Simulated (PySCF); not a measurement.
BH2F, SMILES BF.

The structure is a stationary point at PBE0-D3(BJ)/def2-TZVPD.

Calculation: TDDFT-ωB97X/def2-TZVPD run with PySCF 2.14.0.

Vertical excitations. Isolated molecule, no solvent. State labels are in the subgroup C2v.

| state | symmetry | energy (eV) | λ (nm) | f | main pairs |
|---|---|---|---|---|---|
| S1 | A2 | 6.20 | 200 | 0.000 | HOMO→LUMO 97 % |
| S2 | B2 | 9.13 | 136 | 0.056 | HOMO→LUMO+1 80 % |
| S3 | B2 | 9.75 | 127 | 0.029 | HOMO→LUMO+2 77 % |
| S4 | B1 | 10.06 | 123 | 0.103 | HOMO−1→LUMO 96 % |
| S5 | A2 | 10.56 | 117 | 0.000 | HOMO−3→LUMO 95 % |
| S6 | A1 | 10.88 | 114 | 0.087 | HOMO→LUMO+3 49 %, HOMO−2→LUMO 41 % |
| S7 | A1 | 11.16 | 111 | 0.001 | HOMO−2→LUMO 48 %, HOMO→LUMO+3 46 % |
| S8 | B2 | 11.22 | 111 | 0.279 | HOMO→LUMO+4 78 %, HOMO→LUMO+5 15 % |
| S9 | A2 | 11.72 | 106 | 0.000 | HOMO→LUMO+6 83 % |
| S10 | B1 | 11.78 | 105 | 0.084 | HOMO→LUMO+7 96 % |
| T1 | A2 | 5.65 | 219 | 0 | HOMO→LUMO 94 % |
| T2 | B1 | 8.77 | 141 | 0 | HOMO−1→LUMO 91 % |
| T3 | B2 | 8.94 | 139 | 0 | HOMO→LUMO+1 81 % |
| T4 | B2 | 9.50 | 131 | 0 | HOMO→LUMO+2 77 % |
Triplets are in the Tamm–Dancoff approximation, which puts them higher than full response would, so one can lie above its singlet here.
